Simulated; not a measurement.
Reactions of H8O2Si3, SMILES `O[SiH](O)[SiH2][SiH3]`.

Calculated with an electronic-structure code (gas phase, PBE0-D4/def2-TZVP geometries, no zero-point term in ΔE). CCSD(T)/CBS adds triple-zeta CCSD(T) − MP2 to the extrapolated MP2 energy (def2 sets, frozen cores). This one scheme is used for every species. For Br outer-core shells are correlated without core-valence functions, which leaves a few kJ/mol of doubt a bond. Scalar relativity is left out up to krypton. Each species was taken in one conformer, which may not be the lowest.

**Question.** Order these by ΔE at CCSD(T)/CBS, lowest first. (Estimate.)
A. `O[SiH](O)[SiH2][SiH3]` + `C[SiH](O)S` → `C[SiH](S)O[SiH3]` + `O[SiH](O)[SiH3]`
B. `O[SiH](O)[SiH2][SiH3]` + `OB(O)Br` → `OB(Br)O[SiH3]` + `O[SiH](O)[SiH3]`
C. `O[SiH](O)[SiH2][SiH3]` + `BNC` → `BN(C)[SiH2][SiH3]` + `O[SiH2]O`

**Answer.** A (-93.7 kJ/mol), B (-81.9 kJ/mol), C (-37.9 kJ/mol).

Largest T1 diagnostic: 0.013, for `O[SiH](O)[SiH2][SiH3]`.

Wall times of runs on species here: PBE0-D4/def2-TZVP vibrational analysis (7 runs), 27 s to 4.5 min each. They ran on 2 to 4 threads of various AMD EPYC and Arm Neoverse processors (where recorded), plus one NVIDIA H100 GPU for 2 of the runs. Some shared hosts and GPUs; development build.
